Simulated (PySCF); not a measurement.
```xyz
8

B      1.3547    -0.1527    -0.0523
C     -0.1710     0.0228     0.0650
N     -1.4456     0.2046    -0.1897
O      0.3238    -0.1505     1.2126
H      2.0262     0.8267    -0.1236
H      1.7740    -1.2319    -0.3258
H     -1.7619     0.3358    -1.1338
H     -2.1199     0.2132     0.5630
```

Charge 0, multiplicity 1.

### Question
Give the Mulliken and meta-Löwdin atomic charges from M06-2X/def2-TZVP in PySCF.

### Answer

| atom | Mulliken (e) | meta-Löwdin (e) |
|---|---|---|
| B1 | -0.18 | -0.13 |
| C2 | 0.39 | 0.33 |
| N3 | -0.43 | -0.37 |
| O4 | -0.29 | -0.37 |
| H5 | -0.02 | 0.00 |
| H6 | -0.02 | 0.00 |
| H7 | 0.28 | 0.27 |
| H8 | 0.26 | 0.26 |
